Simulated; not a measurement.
Species: Md IV. Configuration: [Rn] 5f12. Calculated with a radial shooting solver on a logarithmic mesh with Libxc functionals: Dirac Kohn-Sham, PBEsol, spin-unpolarised, spherical densities, point nucleus; open shells fill j = l - 1/2 first.

Unscreened Slater integrals over Kohn-Sham orbitals (eV). Large and small components are both included.

integral,value
"F0(5f7/2,5f7/2)",23.560
"F2(5f7/2,5f7/2)",11.644
"F4(5f7/2,5f7/2)",7.5946
"F6(5f7/2,5f7/2)",5.5750
"F0(5f7/2,5f5/2)",23.909
"F2(5f7/2,5f5/2)",11.825
"F4(5f7/2,5f5/2)",7.7187
"G2(5f7/2,5f5/2)",11.804
"G4(5f7/2,5f5/2)",7.7074
"G6(5f7/2,5f5/2)",5.6607
"F0(5f7/2,6p3/2)",17.654
"F2(5f7/2,6p3/2)",7.4135
"G2(5f7/2,6p3/2)",4.4841
"G4(5f7/2,6p3/2)",3.3539
"F0(5f7/2,6p1/2)",20.002
"G4(5f7/2,6p1/2)",4.8614
"F0(5f5/2,5f5/2)",24.273
"F2(5f5/2,5f5/2)",12.026
"F4(5f5/2,5f5/2)",7.8583
"F0(5f5/2,6p3/2)",17.783
"F2(5f5/2,6p3/2)",7.3199
"G2(5f5/2,6p3/2)",4.2505
"G4(5f5/2,6p3/2)",3.2062
"F0(5f5/2,6p1/2)",20.194
"G2(5f5/2,6p1/2)",6.4798
"F0(6p3/2,6p3/2)",15.330
"F2(6p3/2,6p3/2)",8.4026
"F0(6p3/2,6p1/2)",16.519
"G2(6p3/2,6p1/2)",8.2153
"F0(6p1/2,6p1/2)",18.196

Timing: the run behind this took 0.21 s (wall time) on one thread (processor not recorded).
